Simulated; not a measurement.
Total energies of Al(NH3)F3 (AlNF₃H₃) from the program at PBE-D4/def2-TZVP, gas phase (1 Eh = 27.2114 eV = 2625.5 kJ/mol). The reference geometry is relaxed at r2SCAN-D4/def2-SVP.

```xyz
8

Al    0.320   -0.830   -0.514
N    -0.305    0.789    0.489
H     0.021    1.647    0.036
H     0.050    0.784    1.448
H    -1.326    0.822    0.530
F     1.161   -1.622    0.692
F     1.226   -0.106   -1.715
F    -1.147   -1.485   -0.967
```

```json
{"state": "charge 0 singlet", "geometry": "reference", "energy (Eh)": "-598.48839"}
{"state": "charge 1 doublet", "geometry": "reference", "energy (Eh)": "-598.04868"}
{"state": "free Al atom (doublet)", "geometry": "–", "energy (Eh)": "-242.22759"}
{"state": "free N atom (quartet)", "geometry": "–", "energy (Eh)": "-54.53214"}
{"state": "free H atom (doublet)", "geometry": "–", "energy (Eh)": "-0.49962"}
{"state": "free F atom (doublet)", "geometry": "–", "energy (Eh)": "-99.66912"}
```

(1) Work out the vertical ionisation energy to the doublet.

(2) What is the binding energy per atom against free atoms?

(1) E(charge 1 doublet) − E(charge 0 singlet) = -598.04868 − (-598.48839) = 0.43971 Eh = 11.97 eV. For comparison, −ε of the highest occupied level is 8.26 eV at this level, 3.71 eV less.

(2) Atoms: 1 × (-242.22759) + 1 × (-54.53214) + 3 × (-0.49962) + 3 × (-99.66912) = -597.26595 Eh. Binding: -597.26595 − (-598.48839) = 1.22244 Eh = 33.26 eV, or 4.16 eV for each of 8 atoms (no zero-point energy, no counterpoise term).

At PBE-D4/def2-TZVP the gap within one spin of the charge 1 doublet nearly closes, so an electron or hole may be smeared out by delocalisation error.

Run times: of two timed runs behind this (PBE-D4/def2-TZVP single point; inputs of 8 atoms), the shorter took 2.2 s of wall time and the longer 9 s, on 4 threads of Intel Xeon at 2.5 GHz. Launch command: `dft run in.yaml --threads 4 --pin off --events-out ev --progress --plain --max-ram 3916MiB`. The hosts were shared, so the times are rough. The program was a development build.
